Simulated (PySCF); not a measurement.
Geometry:
| atom | x (Å) | y (Å) | z (Å) |
| --- | --- | --- | --- |
| C1 | 5.094 | 1.020 | 0.035 |
| C2 | 4.184 | -0.198 | 0.062 |
| C3 | 2.779 | 0.122 | 0.558 |
| C4 | 1.879 | -1.101 | 0.567 |
| S5 | 0.213 | -0.798 | 1.269 |
| Si6 | -0.846 | 0.026 | -0.365 |
| Cl7 | -0.483 | -1.112 | -2.057 |
| Cl8 | -0.252 | 1.948 | -0.861 |
| C9 | -2.648 | 0.023 | 0.073 |
| C10 | -3.243 | -1.181 | 0.484 |
| C11 | -4.593 | -1.219 | 0.822 |
| C12 | -5.363 | -0.057 | 0.754 |
| C13 | -4.781 | 1.143 | 0.348 |
| C14 | -3.430 | 1.184 | 0.010 |
| H15 | 5.197 | 1.464 | 1.038 |
| H16 | 6.103 | 0.764 | -0.322 |
| H17 | 4.693 | 1.802 | -0.630 |
| H18 | 4.629 | -0.979 | 0.704 |
| H19 | 4.122 | -0.638 | -0.949 |
| H20 | 2.330 | 0.905 | -0.075 |
| H21 | 2.826 | 0.545 | 1.576 |
| H22 | 2.298 | -1.894 | 1.206 |
| H23 | 1.758 | -1.527 | -0.441 |
| H24 | -2.645 | -2.095 | 0.545 |
| H25 | -5.048 | -2.160 | 1.142 |
| H26 | -6.422 | -0.088 | 1.019 |
| H27 | -5.383 | 2.053 | 0.295 |
| H28 | -2.977 | 2.126 | -0.307 |

Geometry: PBE0-D3(BJ)/def2-SVP; GIAO shifts from PySCF, gas phase, non-relativistic, averaged over equivalent atoms.

At KT2/pcSseg-1 (336 basis functions):
```json
{"atoms": "C10/C14", "δ (ppm)": "129.0"}
{"atoms": "C9", "δ (ppm)": "127.5"}
{"atoms": "C12", "δ (ppm)": "126.9"}
{"atoms": "C11/C13", "δ (ppm)": "123.2"}
{"atoms": "C3", "δ (ppm)": "41.5"}
{"atoms": "C4", "δ (ppm)": "36.6"}
{"atoms": "C2", "δ (ppm)": "28.0"}
{"atoms": "C1", "δ (ppm)": "16.7"}
{"atoms": "S5", "δ (ppm)": "-5.4"}
{"atoms": "Si6", "δ (ppm)": "34.1"}
{"atoms": "Cl7/Cl8", "δ (ppm)": "142.8"}
{"atoms": "H24/H28", "δ (ppm)": "7.59"}
{"atoms": "H26", "δ (ppm)": "7.25"}
{"atoms": "H25/H27", "δ (ppm)": "7.22"}
{"atoms": "H22/H23", "δ (ppm)": "2.81"}
{"atoms": "H20/H21", "δ (ppm)": "1.68"}
{"atoms": "H18/H19", "δ (ppm)": "1.24"}
{"atoms": "H15/H16/H17", "δ (ppm)": "1.09"}
```

Chemical shifts δ = σref − σ; 13C (183.22 ppm), 29Si (361.05 ppm), 1H (31.18 ppm) against TMS; CS2 for 33S (518.69 ppm); HCl for 35Cl (942.74 ppm), all at this level.

Question: What do these become at PBE0/pcSseg-1?

Answer: 
```csv
atoms,δ at PBE0/pcSseg-1,change
C10/C14,140.6,+11.6
C9,136.2,+8.7
C12,138.2,+11.3
C11/C13,133.5,+10.3
C3,38.8,-2.7
C4,34.7,-1.9
C2,26.3,-1.7
C1,16.2,-0.5
S5,-48.1,-42.7
Si6,37.4,+3.3
Cl7/Cl8,115.9,-26.9
H24/H28,7.91,+0.32
H26,7.60,+0.35
H25/H27,7.54,+0.32
H22/H23,2.69,-0.12
H20/H21,1.63,-0.05
H18/H19,1.17,-0.07
H15/H16/H17,1.08,-0.01
```

Referencing at the same level of theory: 13C (σ = 184.41 ppm), 29Si (σ = 351.99 ppm), 1H (σ = 31.27 ppm) against TMS; CS2 for 33S (σ = 495.66 ppm); 35Cl (σ = 943.27 ppm) vs HCl.

The largest change is at S5 (sulfur bonded to C, Si). Cost: 336 basis functions. The order of the carbon signals changes between the two levels.

Wall-clock times with 28 atoms in the input: KT2/pcSseg-1 NMR shielding, 87 s; PBE0/pcSseg-1 NMR shielding, 1.7 min. They ran on 2 threads of Intel Xeon Platinum 8488C. This isn't a like-for-like benchmark. The hosts were shared with other jobs, which can slow a run.
